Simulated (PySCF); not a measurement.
## La(CN)3 relaxed at several levels

Computed with PySCF 2.14.0, def2-SVP on the ligands, density fitting, scalar-relativistic core potentials, no spin-orbit coupling, vacuum. Each row is relaxed at its own level from the same template. Distances are means of the shortest metal–ligand contacts, charges and spins Mulliken's; removal energies are rigid, with the ligand's formal charge and no counterpoise, so too large; for an anion taken off a cation in vacuum most of it is the attraction of opposite charges, and multiply charged cations can part far more cheaply with an electron moved from ligand to metal. lcecp potentials hold a fixed number of 4f electrons in the core, out of states, spins and gaps.

| level | basis on the metal | point group | M–CN (Å) | charge on M (e) | dipole (D) | HOMO–LUMO gap (eV) | removal of one CN (eV) | strongest infrared band, degenerate modes summed (cm⁻¹) | unstable modes (below −25 cm⁻¹) |
| --- | --- | --- | --- | --- | --- | --- | --- | --- | --- |
| BP86 | lcecp-1-SVP with ECP46 | C3v | 2.474 | 1.28 | 4.88 | – | 8.32 | 2152 | 0 |
| r2SCAN | lcecp-1-SVP with ECP46 | C3v | 2.480 | 1.45 | 4.86 | – | 8.32 | – | not given |
| BP86 | def2-SVP with ECP46 | C3v | 2.483 | 1.25 | 5.33 | 3.82 | 8.31 | 2152 | 0 |
| PBE0 | def2-SVP with ECP46 | C3v | 2.482 | 1.41 | 4.88 | 5.95 | 8.37 | 356 | 0 |

(1) What does the calculation give for PBE0, lcecp-1-SVP with ECP46?

Members with unstable modes aren't minima as they stand: saddle points kept by symmetry or, where the modes are soft, flat surfaces and noise. Moved off a saddle point of the template and relaxed again: BP86, r2SCAN, BP86, PBE0. One start shape was tried for each, so a minimum needn't be the lowest isomer.

## Answers

(1) point group: D3h, M–CN (Å): 2.480, charge on M (e): 1.49, dipole (D): 0.00, removal of one CN (eV): 8.40, unstable modes (below −25 cm⁻¹): 1 (soft).
```xyz
7

La    0.0000    0.0000    0.0000
C     2.4799    0.0000    0.0000
N     3.6471    0.0000    0.0000
C    -1.2400    2.1477    0.0000
N    -1.8235    3.1585    0.0000
C    -1.2400   -2.1477    0.0000
N    -1.8235   -3.1585    0.0000
```

Timing: 19 timed runs behind this (inputs of 7 atoms) took 0.9 s to 3.7 min of wall time each (median 34 s), on 2 threads of various AMD EPYC, Arm Neoverse and Intel Xeon processors. The hosts were shared, so the times are rough.
